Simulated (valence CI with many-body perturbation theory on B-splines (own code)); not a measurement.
# Energy levels of No96+

Computed by valence CI with perturbative core correlation (CI+MBPT): four valence electrons over a frozen Dirac-Fock core [He], a basis of 11 s, 11 p, 10 d, 8 f, 5 g, 2 h functions for each j, with the one-electron correlation potential Σ1, the two-electron term Σ2, the three-electron term Σ3, Breit, model QED; selected CI, second order for the rest, scaled by the run's own slope (own B-spline code, finite nucleus).

The last digits are not significant, and no measured levels were compared; by estimate large intervals hold to a few tenths of a per cent, small ones and those within an open d or f shell to about a per cent. Among the levels kept, up to 1000 cm⁻¹ of a level comes from second order outside the variational space, and about a tenth of that is noise between levels of different J, which matters for small intervals.

Levels 136 to 164 of 164, with energies above the lowest level, (2s^2 2p1/2^2) J=0. "Leading %" is the weight of the configuration and term that name the level; weights of strongly mixed levels are sums over their largest components and can fall short, so below about 35 % the name and the second component can differ from the true leading terms, or belong to a minority configuration. In the jj column 3d3/2^4 stands for four electrons in 3d with j = 3/2. Lifetimes count E1, E2, E3, M1 and M2 decay at the calculated energies, and are blank where another channel may lead or the interval is too uncertain; long ones can be off by a factor of two.

```csv
No.,Configuration,Term,J,E (× 10³ cm⁻¹),Leading %,Second component,Leading jj,Lifetime
136,2s.2p2.3d,3F,3,268220,37,34 % 2s.2p2.3d 5P,2s 2p1/2 2p3/2 3d5/2 (99 %),129 as
137,2s.2p2.3d,3D,1,268430,36,23 % 2s.2p2.3d 3P,2s 2p1/2 2p3/2 3d5/2 (96 %),186 as
138,2s.2p2.3d,3D,3,268500,54,20 % 2s.2p2.3d 1F,2s 2p1/2 2p3/2 3d5/2 (96 %),183 as
139,2s.2p2.3d,3F,4,268530,60,19 % 2s.2p2.3d 1G,2s 2p1/2 2p3/2 3d5/2 (100 %),136 as
140,2s.2p2.3d,1D,2,268610,35,21 % 2s.2p2.3d 3P,2s 2p1/2 2p3/2 3d5/2 (98 %),199 as
141,2s.2p2.3d,3D,1,268720,34,25 % 2s.2p2.3d 1P,2s 2p1/2 2p3/2 3d5/2 (71 %),211 as
142,2s.2p2.3d,3P,0,268860,54,40 % 2s.2p2.3d 1S,2s 2p1/2 2p3/2 3d5/2 (96 %),161 as
143,2p3.3p,3D,3,268870,47,20 % 2p3.3p 5P,2p1/2^2 2p3/2 3p3/2 (89 %),529 as
144,2p3.3p,1P,1,268990,18,13 % 2p3.3p 3P,2p1/2^2 2p3/2 3p3/2 (67 %),348 as
145,2p3.3p,3P,2,269260,43,15 % 2p3.3p 1D,2p1/2^2 2p3/2 3p3/2 (88 %),511 as
146,2s.2p2.3d,3F,4,269400,47,30 % 2s.2p2.3d 3G,2s 2p1/2 2p3/2 3d5/2 (100 %),411 as
147,2s.2p2.3d,3D,3,269430,41,24 % 2s.2p2.3d 3F,2s 2p1/2 2p3/2 3d5/2 (95 %),600 as
148,2s.2p2.3d,1F,3,269570,43,34 % 2s.2p2.3d 3F,2s 2p1/2 2p3/2 3d5/2 (100 %),118 as
149,2s.2p2.3d,3P,1,269600,42,23 % 2s.2p2.3d 3S,2s 2p1/2 2p3/2 3d5/2 (100 %),169 as
150,2s.2p2.3d,3P,2,269620,47,16 % 2s.2p2.3d 3D,2s 2p1/2 2p3/2 3d5/2 (92 %),119 as
151,2s.2p2.3d,3D,2,269650,42,27 % 2s.2p2.3d 1D,2s 2p1/2 2p3/2 3d5/2 (100 %),164 as
152,2p3.3p,3P,0,269660,64,31 % 2p3.3p 1S,2p1/2^2 2p3/2 3p3/2 (95 %),636 as
153,2p3.3d,3D°,2,269800,33,19 % 2p3.3d 3F°,2p1/2^2 2p3/2 3d3/2 (99 %),862 as
154,2p3.3d,3F°,3,269880,27,22 % 2p3.3d 3G°,2p1/2^2 2p3/2 3d3/2 (99 %),1.29 fs
155,2p3.3d,3D°,1,269950,37,27 % 2p3.3d 3P°,2p1/2^2 2p3/2 3d3/2 (99 %),475 as
156,2p3.3d,3P°,0,270050,66,23 % 2p3.3d 5D°,2p1/2^2 2p3/2 3d3/2 (99 %),2.09 fs
157,2p3.3d,3F°,4,273340,52,23 % 2p3.3d 5D°,2p1/2^2 2p3/2 3d5/2 (99 %),2.44 fs
158,2p3.3d,3D°,2,273490,33,22 % 2p3.3d 1D°,2p1/2^2 2p3/2 3d5/2 (99 %),223 as
159,2p3.3d,3D°,3,273660,49,14 % 2p3.3d 1F°,2p1/2^2 2p3/2 3d5/2 (99 %),104 as
160,2p3.3d,1P°,1,273850,31,28 % 2p3.3d 3P°,2p1/2^2 2p3/2 3d5/2 (99 %),150 as
161,2s2.2p.5s,3P°,0,279870,100,,2s^2 2p1/2 5s (100 %),1.87 fs
162,2s2.2p.5s,3P°,1,279880,67,33 % 2s2.2p.5s 1P°,2s^2 2p1/2 5s (100 %),1.72 fs
163,2s2.2p.5p,3D,1,280110,74,22 % 2s2.2p.5p 1P,2s^2 2p1/2 5p1/2 (100 %),2.46 fs
164,2s2.2p.5p,3P,0,280210,67,33 % 2s2.2p.5p 1S,2s^2 2p1/2 5p1/2 (100 %),2.49 fs
```

Where two levels of one J and parity lie close, their mixing, g and order are uncertain.

Timing: the run behind this took 1.7 min (wall time) on one thread of Arm Neoverse V1. The host was shared, so the time is rough.
